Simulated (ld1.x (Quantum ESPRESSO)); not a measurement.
**Building the RRKJ potential for Pt (Z = 78) (PBEsol, scalar-relativistic).**

Pt, norm-conserving RRKJ (Kleinman–Bylander form), made with ld1.x (Quantum ESPRESSO) 7.5 (PBEsol, scalar-relativistic). Core [Kr] 4d10, reference 4f14 5s2 5p6 5d10 6s0 6p0. Waves: 5s (bound): rc 1.05 bohr; 5p (bound): rc 1.95 bohr; 5d (bound): rc 2.30 bohr; 4f (bound): rc 0.65 bohr. Local part: the f channel. Core correction: a·sin(br)/r model core, default radius (core density twice the valence density). rho0 = 0.001.

**Question.** Does the generator finish with these settings?

**Answer.** Yes, a potential is produced.

**Question.** Does the potential have ghost states?

**Answer.** Ghost states, extra bound levels that the all-electron valence spectrum of the same l lacks: s at -2670.2 eV, p at -1278.4 eV, d at -619.6 eV, s at -381.3 eV (other channels not judged). A true bound ghost makes a file unfit for plane-wave use.

No test is counted, since the test run did not reproduce the reference configuration.

Cost: the calculation behind this took 9.1 s of wall time on one thread (processor not recorded).
